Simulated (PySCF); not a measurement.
Gas-phase reaction: 3 Zn + 2 CHF₃ ⇌ 3 ZnF₂ + 2 CH

Method: PySCF energies plus ideal-gas RRHO corrections (1 bar). † marks an energy on the PBE0/def2-TZVP geometry and frequencies; other levels use their own. 6-31G* has spherical d functions here. Open shells (unrestricted): CH (multiplicity 2, electronic degeneracy 4); the rest are closed-shell singlets. Spin-orbit splitting is ignored; it lowers the true energy and changes the entropy of CH. B3LYP is the form with VWN-RPA correlation. Zn: all electrons, no relativistic terms. The harmonic model lacks anharmonicity and excited electronic states, which grow with temperature; levels with a mode under 35 cm⁻¹ are left out. Warning, spin contamination: CH (M06-2X/def2-TZVP†, PBE/def2-TZVP†, PBE0/def2-QZVP†).

ΔH° and ΔS° at 298 K: B3LYP/6-31G* 526 kJ, 125 J/K; M06-2X/def2-TZVP† 757 kJ, 123 J/K; PBE/def2-TZVP† 813 kJ, 123 J/K; PBE0/def2-QZVP† 722 kJ, 123 J/K.

Question: With the heat capacities included, give log10 K (1 bar) at 500, 600, 1000, 1400, 2000 K from B3LYP/6-31G*, M06-2X/def2-TZVP†, PBE/def2-TZVP†, PBE0/def2-QZVP†.

Answer: 
```json
[
 {"T (K)": "500", "B3LYP/6-31G*": "-48.2", "M06-2X/def2-TZVP†": "-72.3", "PBE/def2-TZVP†": "-78.2", "PBE0/def2-QZVP†": "-68.8"},
 {"T (K)": "600", "B3LYP/6-31G*": "-38.8", "M06-2X/def2-TZVP†": "-59.0", "PBE/def2-TZVP†": "-63.9", "PBE0/def2-QZVP†": "-56.0"},
 {"T (K)": "1000", "B3LYP/6-31G*": "-20.1", "M06-2X/def2-TZVP†": "-32.2", "PBE/def2-TZVP†": "-35.1", "PBE0/def2-QZVP†": "-30.4"},
 {"T (K)": "1400", "B3LYP/6-31G*": "-12.0", "M06-2X/def2-TZVP†": "-20.7", "PBE/def2-TZVP†": "-22.7", "PBE0/def2-QZVP†": "-19.4"},
 {"T (K)": "2000", "B3LYP/6-31G*": "-6.0", "M06-2X/def2-TZVP†": "-12.0", "PBE/def2-TZVP†": "-13.5", "PBE0/def2-QZVP†": "-11.2"}
]
```
